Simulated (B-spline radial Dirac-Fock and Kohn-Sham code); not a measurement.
Binding energies of Am³⁺

System: americium as Am³⁺ in the configuration [Rn] 5f5 7p1 (an excited configuration); nuclear rms radius 5.9048 fm (A = 243).

Method: relaxed Dirac-Fock hole states (ΔSCF) with Breit and QED corrections and a finite nucleus. Computed with a B-spline atomic structure program. Correlation energy is missing from these numbers. Energies are counted from the vacuum level.

All terms are in eV, carry their sign (relaxation lowers the binding energy) and add up to the binding energy; ⟨r⟩ is the mean radius of the orbital in the initial state.

| subshell | −ε (Koopmans) | relaxation | Gaunt | retardation | QED | binding energy | ⟨r⟩ (bohr) |
| --- | --- | --- | --- | --- | --- | --- | --- |
| K | 125944.8 | -107.35 | -594.85 | 57.76 | -287.46 | 125012.9 | 0.013 |
| L1 | 24037.4 | -64.15 | -73.51 | 5.78 | -48.56 | 23857.0 | 0.054 |
| L2 | 23181.1 | -70.23 | -123.67 | 11.50 | -4.55 | 22994.2 | 0.043 |
| L3 | 18682.0 | -63.49 | -77.01 | 18.68 | -6.50 | 18553.7 | 0.054 |
| M1 | 6246.0 | -36.40 | -14.71 | 1.17 | -11.40 | 6184.7 | 0.140 |
| M2 | 5856.2 | -38.09 | -24.70 | 1.85 | -1.41 | 5793.9 | 0.131 |
| M3 | 4800.6 | -34.38 | -14.86 | 3.81 | -1.76 | 4753.4 | 0.150 |
| M4 | 4191.0 | -38.22 | -10.98 | 1.08 | 0.78 | 4143.6 | 0.130 |
| M5 | 3982.3 | -37.02 | -7.71 | 1.18 | 0.27 | 3939.0 | 0.135 |
| N1 | 1695.5 | -17.05 | -3.40 | 0.27 | -3.06 | 1672.3 | 0.304 |
| N2 | 1516.8 | -17.25 | -5.83 | 0.41 | -0.30 | 1493.8 | 0.302 |
| N3 | 1233.7 | -15.30 | -3.13 | 0.92 | -0.41 | 1215.7 | 0.337 |
| N4 | 949.5 | -15.66 | -1.80 | 0.14 | 0.24 | 932.4 | 0.333 |
| N5 | 897.6 | -15.10 | -1.02 | 0.17 | 0.11 | 881.8 | 0.344 |
| N6 | 522.8 | -16.07 | 0.08 | -0.11 | 0.22 | 507.0 | 0.331 |
| N7 | 509.1 | -15.76 | 0.44 | -0.10 | 0.17 | 493.9 | 0.336 |
| O1 | 425.0 | -6.86 | -0.73 | 0.05 | -0.76 | 416.7 | 0.630 |
| O2 | 351.4 | -6.58 | -1.25 | 0.07 | -0.05 | 343.6 | 0.653 |
| O3 | 282.1 | -5.59 | -0.58 | 0.20 | -0.07 | 276.0 | 0.728 |
| O4 | 170.7 | -4.86 | -0.19 | 0.00 | 0.07 | 165.7 | 0.808 |
| O5 | 160.0 | -4.58 | -0.04 | 0.01 | 0.04 | 155.5 | 0.835 |
| O6,7 | 44.05 | -2.50 | 0.15 | -0.03 | 0.04 | 41.71 | 1.188 |
| P1 | 95.42 | -1.47 | -0.13 | 0.00 | -0.16 | 93.66 | 1.373 |
| P2 | 70.63 | -1.31 | -0.21 | 0.01 | 0.00 | 69.11 | 1.497 |
| P3 | 57.41 | -0.96 | -0.08 | 0.03 | -0.01 | 56.39 | 1.696 |
| Q2,3 | 20.87 | -0.01 | -0.02 | 0.00 | 0.00 | 20.83 | 3.992 |

For the deepest level, K (1s), the Breit terms make up -0.430 % of the binding energy, QED -0.230 % and orbital relaxation -0.086 %.

Spin-orbit splittings: 2p 4440.5 eV, 3p 1040.4 eV, 3d 204.6 eV, 4p 278.1 eV, 4d 50.60 eV, 4f 13.08 eV, 5p 67.60 eV, 5d 10.25 eV.
